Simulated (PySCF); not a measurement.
Compound: C₅H₉NSi.
SMILES with atom numbers: `[N:1]#[C:2][CH2:3]/[CH:4]=[CH:5]/[CH2:6][SiH3:7]` (hydrogens: H8, H9 on C3; H10 on C4; H11 on C5; H12, H13 on C6; H14, H15, H16 on Si7)

Structure used (GFN2-xTB), in Å, numbered top down from 1:
```xyz
16
C5H9NSi angstrom
N      4.2078   -0.9277   -0.0390
C      3.3122   -0.2859   -0.3435
C      2.1636    0.5035   -0.7176
C      0.9015   -0.2688   -0.4442
C      0.0167    0.0648    0.4820
C     -1.2475   -0.6670    0.7452
Si    -2.7591    0.3380    0.1431
H      2.2457    0.7390   -1.7840
H      2.1798    1.4353   -0.1455
H      0.7584   -1.1549   -1.0484
H      0.1757    0.9511    1.0848
H     -1.3469   -0.8443    1.8173
H     -1.2280   -1.6387    0.2507
H     -3.9717   -0.4218    0.4437
H     -2.6328    0.5616   -1.2971
H     -2.7830    1.6247    0.8409
```

Level of theory: TDDFT B3LYP/def2-SVPD, vertical, gas phase, core orbitals frozen in the response in PySCF 2.14.0, density-fitted response routines.

Ground-to-excited transition dipoles (e·a0, same axes as the geometry; the sign carries no meaning), for the states with f of 0.002 or more among the lowest 8:

```csv
state,E (eV),μx,μy,μz
S1,6.330,1.223,-0.115,-0.373
S2,6.485,-1.013,0.211,0.329
S3,6.930,-0.446,-0.039,0.285
S4,7.010,0.486,0.012,-0.023
S5,7.154,-0.444,0.193,-0.097
S6,7.278,0.138,-0.022,-0.062
S8,7.443,-0.177,0.040,0.030
```

Task: Work out the oscillator strengths.

Result: f = (2/3) ΔE |μ|² with ΔE in hartree (27.2114 eV).

```tsv
state	|μ|² (au)	|μ| (D)	f
S1	1.648	3.26	0.256
S2	1.179	2.76	0.187
S3	0.282	1.35	0.048
S4	0.237	1.24	0.041
S5	0.243	1.25	0.043
S6	0.024	0.39	0.004
S8	0.034	0.47	0.006
```

Task: What angle do the transition dipoles of S1 and S5 make?

Result: |cos θ| = |μa·μb| / (|μa| |μb|) = 0.83, so θ ≈ 33° (taken between 0 and 90°, since the signs are arbitrary).

Task: How is the summed strength of these states shared among x, y and z?

Result: (2/3) Σ ΔE μα² gives 0.513 for x, 0.016 for y and 0.055 for z, 0.584 in all.

Task: What peak molar absorption coefficient would the strongest computed level give as a lone Gaussian band 0.4 eV wide at half height?

Result: ε(max) = 2.175×10⁸ f / FWHM, with the width in cm⁻¹. S1: 2.175×10⁸ × 0.2557 / 3226 ≈ 17000 L mol⁻¹ cm⁻¹.

One conformer stands for the species.

Time and hardware: the TDDFT B3LYP/def2-SVPD run behind this (16 atoms in its input) took 19 s of wall time on one thread of AMD EPYC 9B45, with a peak memory of 0.86 GiB. The host was shared with other jobs, which can slow a run.
